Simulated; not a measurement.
Species: Mg. Configuration: [Ne] 3s2. All-electron calculation, scalar-relativistic Kohn-Sham, r2SCAN, spin-polarised, spherical densities, finite nucleus; meta-GGA in the generalised Kohn-Sham scheme; Fermi nuclear charge, rms radius 3.057 fm. Program: a radial shooting solver on a logarithmic mesh with Libxc functionals.

Unscreened Slater integrals over Kohn-Sham orbitals (cm^-1). They are taken over the spin-up orbitals.

| integral | value |
|---|---|
| F0(3s,3s) | 62542 |
| F0(3s,2p) | 83621 |
| G1(3s,2p) | 4102.6 |
| F0(3s,2s) | 83519 |
| G0(3s,2s) | 3160.2 |
| F0(2p,2p) | 295600 |
| F2(2p,2p) | 133650 |
| F0(2p,2s) | 290020 |
| G1(2p,2s) | 174440 |
| F0(2s,2s) | 287430 |

Cost: the run behind this took 0.11 s of wall time on one thread (processor not recorded).
